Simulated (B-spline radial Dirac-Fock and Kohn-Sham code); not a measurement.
**Subshell photoionisation cross sections of At³⁺ against photon energy**

System: the At³⁺ ion in the configuration 1s2 2s2 2p6 3s2 3p6 3d10 4s2 4p6 4d10 4f14 5s2 5p6 5d10 6s2 6p2.

The run's input, task.json:

```json
{"items": [{
  "Z": 85,
  "q": 3,
  "cfg": [[1, 0, 2], [2, 0, 2], [2, 1, 6], [3, 0, 2], [3, 1, 6], [3, 2, 10], [4, 0, 2], [4, 1, 6], [4, 2, 10], [4, 3, 14], [5, 0, 2], [5, 1, 6], [5, 2, 10], [6, 0, 2], [6, 1, 2]],
  "A": 210,
  "rrms": 5.5391,
  "do": ["binding", "quiet", "photo"],
  "hv": [28.1, 33.8, 38.9, 42.0, 48.8, 70.5, 120.0, 165.0, 202.0, 431.0, 1150.0, 1220.0, 2030.0, 3860.0, 5910.0, 7370.0, 8830.0, 8890.0, 9430.0, 10100.0, 14700.0, 20900.0, 135000.0, 147000.0]
}]}
```

Launch: `python xray_run.py task.json out`

The computed values come from a radial atomic solver: Dirac-Hartree-Slater photoionisation with all multipoles and Dirac-Fock thresholds. Values are in kb; a dash marks an energy below the computed threshold.

```tsv
hν (eV)	1s	2s	3p3/2	5d5/2	6p3/2
38.9	–	–	–	–	543
48.8	–	–	–	–	273
70.5	–	–	–	–	106
120	–	–	–	1360	34.3
165	–	–	–	284	20.7
202	–	–	–	133	15.6
431	–	–	–	110	6.26
1150	–	–	–	44.7	1.61
1220	–	–	–	40.8	1.47
2030	–	–	–	16.7	0.646
3860	–	–	76.6	4.02	0.203
5910	–	–	35.2	1.33	0.0868
7370	–	–	22.4	0.712	0.0542
8830	–	–	15.1	0.418	0.0363
8890	–	–	14.9	0.410	0.0358
9430	–	–	13.1	0.343	0.0313
10100	–	–	11.2	0.278	0.0267
14700	–	–	4.59	0.0838	0.0109
20900	–	4.60	1.86	0.0255	0.00446
135000	0.735	0.0786	0.00763	2.37e-05	1.94e-05
147000	0.590	0.0637	0.00585	1.71e-05	1.49e-05
```

At 147000 eV the multipoles beyond E1 give 16.9 % of 1s, 21.6 % of 2s, 43.7 % of 3p3/2, 66.0 % of 5d5/2, 43.4 % of 6p3/2.

Run: 5.8 s of CPU time on 1 thread of Neoverse-V1 (shared host), peak memory 0.49 GiB.
